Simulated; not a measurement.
The numbers below are computed, except where a source is named.
Fl, 114 electrons, occupied as [Rn] 5f14 6d10 7p2 7d2 (a chosen configuration; the ground configuration is not known). Code: a radial shooting solver on a logarithmic mesh with Libxc functionals. Model: scalar-relativistic Kohn-Sham, HCTH/407, spin-polarised, spherical densities, finite nucleus; open shells are filled with parallel spins first (spin-orbit coupling, left out, can overturn this in heavy ions); Fermi nuclear charge, rms radius 6.1 fm (estimated from 0.836 A^(1/3) + 0.57 fm).

Radial electron density D(r) = 4 pi r^2 rho(r):

| r (bohr) | D(r) (e/bohr) | spin D(r) |
|---|---|---|
| 0.001715 | 118.9 | 0.0000566 |
| 0.002029 | 133.3 | 0.0000902 |
| 0.0024 | 147.5 | 0.000144 |
| 0.002839 | 160.5 | 0.000231 |
| 0.003359 | 171.3 | 0.000369 |
| 0.004005 | 179.3 | 0.000599 |
| 0.004738 | 182.7 | 0.000942 |
| 0.005604 | 181.5 | 0.00146 |
| 0.00663 | 175.9 | 0.00223 |
| 0.007905 | 166.6 | 0.00338 |
| 0.009352 | 157.3 | 0.00489 |
| 0.01106 | 151.3 | 0.00682 |
| 0.01309 | 152.6 | 0.00909 |
| 0.01548 | 164.0 | 0.0114 |
| 0.01846 | 186.2 | 0.0133 |
| 0.02184 | 212.1 | 0.0137 |
| 0.02583 | 233.5 | 0.0120 |
| 0.03056 | 240.8 | 0.00804 |
| 0.03614 | 230.1 | 0.00294 |
| 0.0431 | 207.1 | -0.000511 |
| 0.05099 | 191.1 | 0.00167 |
| 0.06031 | 195.9 | 0.0103 |
| 0.07135 | 219.5 | 0.0207 |
| 0.0844 | 239.4 | 0.0233 |
| 0.1006 | 230.2 | 0.0124 |
| 0.119 | 195.2 | -0.000209 |
| 0.1408 | 167.2 | 0.00501 |
| 0.1666 | 170.4 | 0.0296 |
| 0.1971 | 187.3 | 0.0428 |
| 0.235 | 176.8 | 0.0198 |
| 0.278 | 132.7 | -0.000479 |
| 0.3288 | 90.53 | 0.0322 |
| 0.389 | 77.37 | 0.0817 |
| 0.4601 | 80.74 | 0.0621 |
| 0.5487 | 75.26 | -0.00176 |
| 0.6491 | 58.16 | 0.0308 |
| 0.7678 | 41.39 | 0.159 |
| 0.9083 | 30.88 | 0.214 |
| 1.074 | 24.07 | 0.101 |
| 1.281 | 17.48 | -0.0256 |
| 1.516 | 11.49 | 0.0785 |
| 1.793 | 6.785 | 0.431 |
| 2.121 | 3.780 | 0.833 |
| 2.529 | 2.128 | 1.05 |
| 2.992 | 1.378 | 1.02 |
| 3.539 | 0.9654 | 0.850 |
| 4.186 | 0.6942 | 0.678 |
| 4.952 | 0.5244 | 0.524 |
| 5.905 | 0.3859 | 0.386 |
| 6.985 | 0.2587 | 0.259 |
| 8.263 | 0.1411 | 0.141 |
| 9.775 | 0.06160 | 0.0616 |
| 11.56 | 0.02319 | 0.0232 |
| 13.79 | 0.007391 | 0.00739 |
| 16.31 | 0.002062 | 0.00206 |
| 19.29 | 0.0004062 | 0.000406 |

D(r) has 5 maxima, at r = 0.00493, 0.0301, 0.0885, 0.207, 0.475 bohr, and minima at 0.0118, 0.0535, 0.150, 0.389 bohr, inside which lie 1.77, 10.44, 30.27, 62.66 electrons.

Cost: the calculation behind this needed 0.53 s on one thread (processor not recorded).
